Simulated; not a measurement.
Values are calculated unless marked as measured or tabulated.
The mean radii <r> (bohr) of the occupied orbitals of an atom or ion are listed with their occupations. Level of theory: Dirac Kohn-Sham, PBE, spin-unpolarised, spherical densities, finite nucleus; Fermi nuclear charge, rms radius of each element as measured or else 0.836 A^(1/3) + 0.57 fm (a radial shooting solver on a logarithmic mesh with Libxc functionals).

orbital     occ.      <r>
1s1/2          2  0.01344
2s1/2          2  0.05562
2p1/2          2  0.04494
2p3/2          4  0.05531
3s1/2          2   0.1448
3p1/2          2   0.1359
3p3/2          4   0.1546
3d3/2          4   0.1332
3d5/2          6   0.1387
4s1/2          2   0.3146
4p1/2          2   0.3126
4p3/2          4   0.3493
4d3/2          4   0.3456
4d5/2          6   0.3566
4f5/2          6   0.3448
4f7/2          8   0.3502
5s1/2          2   0.6538
5p1/2          2   0.6791
5p3/2          4   0.7580
5d3/2          4   0.8465
5d5/2          6   0.8744
6s1/2          2    1.441
6p1/2          2    1.609
6p3/2          4    1.848
5f5/2    1.71429    1.380
5f7/2    2.28571    1.424
7s1/2          1    3.710
6d3/2        0.4    2.835
6d5/2        0.6    2.983

Name the element and its charge. Open shells, if any, are shared by 2j + 1.

Answer. Z = 93, neptunium, charge +1: Np+ in [Rn] 5f4 6d1 7s1. The 1s radius gives Z: for a bare nucleus <r> = (2 gamma + 1)/(2Z) with gamma = sqrt(1 - (Z/c)^2), 0.01327 bohr for Z = 93, and screening makes it slightly larger (0.01344 here). The occupations add up to 92, and the charge is Z minus that.

Time and hardware: the run behind this took 0.22 s of wall time on one thread (processor not recorded).
